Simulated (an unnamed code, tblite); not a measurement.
Isomers of Sn$_{4}$H$_{8}$ (singlet), found by a short tight-binding search and relaxed with PBE-D4/def2-SVP in the unnamed code.

In the def2 sets Sn takes a core potential; there is no spin–orbit coupling. The xTB rows come from tblite. LC-ωPBE has ω = 0.4 bohr⁻¹. Correlated methods freeze 16 core orbitals; core or outer-core shells of Sn are correlated, in sets that lack core-valence functions.

Other spin states were run for one of them alone.

A:

```xyz
12

Sn   -1.9252   -0.4341    1.6303
Sn    0.3954   -2.3641   -0.4361
Sn   -1.4116    1.8110   -1.3164
Sn    1.6089    0.2787   -0.3179
H     1.0021   -2.6524    1.2416
H     0.3554    1.7155   -0.5621
H     2.5966    0.8585   -1.6527
H    -0.3131    0.2821    1.9593
H    -1.2704   -1.6996    0.3296
H    -1.1376    0.2423   -2.1548
H     2.2761    1.0889    1.0809
H    -2.1768    0.8732    0.1983
```

B:

```csv
atom,x (Å),y (Å),z (Å)
Sn1,0.1598,-1.0129,1.6558
Sn2,-0.8733,1.0114,-1.7071
Sn3,1.1107,-0.8896,-1.0162
Sn4,-1.4308,2.0733,0.9638
H5,-0.1757,2.0556,-2.9171
H6,1.0599,-0.4831,3.0417
H7,0.3667,2.1625,1.1295
H8,2.7462,-0.3266,-0.8402
H9,-0.8210,-2.3530,2.1854
H10,-2.0873,0.0909,-2.5577
H11,1.2117,-2.5292,-1.5972
H12,-1.2669,0.2007,1.6592
```

C:

```xyz
12

Sn   -0.2347    0.3103   -1.1061
Sn    1.9160   -1.4951   -2.1003
Sn    1.4544   -0.8793    1.1125
Sn   -1.6518    0.9115    1.3214
H    -2.5609    2.3495    0.9905
H     1.0206   -2.9354   -1.4983
H    -1.5629   -0.3942   -1.9791
H     2.1872    0.7680    0.9673
H    -2.7379   -0.3728    1.7234
H     2.7487   -1.3819   -0.3742
H     0.0668    1.8895   -1.7543
H    -0.6454    1.2298    2.6972
```

Task: Estimate which lies lowest at each level, and how far above it the others are (kJ/mol).

Result: 
```tsv
level	A	B	C
GFN1-xTB	0.0	6.5	8.9
GFN2-xTB	0.0	73.2	57.6
HF/def2-SVP	110.7	0.0	66.0
PBE-D4/def2-TZVP	47.8	0.0	21.8
r2SCAN-D4/def2-TZVP	65.8	0.0	29.3
PBE0-D4/def2-TZVP	75.2	0.0	33.6
LC-ωPBE/def2-TZVP	120.2	0.0	52.2
ωB97M-V/def2-TZVP	82.9	0.0	34.9
MP2/def2-SVP	110.3	0.0	41.3
CCSD/def2-SVP	95.5	0.0	43.5
CCSD(T)/def2-SVP	93.8	0.0	39.2
```
Point groups (tolerance 0.1 Å): A not assigned, B not assigned, C not assigned. Lower isomers may exist.

Wall times with 12 atoms in the input: PBE-D4/def2-TZVP single point in the unnamed code (3 runs), 3.9 to 4.6 s each on 4 threads; LC-wPBE/def2-TZVP single point in the unnamed code (3 runs), 5.5 s each on 4 threads; r2SCAN-D4/def2-TZVP single point in the unnamed code (3 runs), 8 to 9 s each on 4 threads; PBE0-D4/def2-TZVP single point in the unnamed code (3 runs), 7.5 to 13 s each on 4 threads; wB97M-V/def2-TZVP single point in the unnamed code (3 runs), 21 to 22 s each on 4 threads; CCSD(T)/def2-SVP single point in the unnamed code (3 runs), 69 to 70 s each on 4 threads. They ran on Arm Neoverse V1. The hosts were shared, so the times are rough. The unnamed code was a development build.
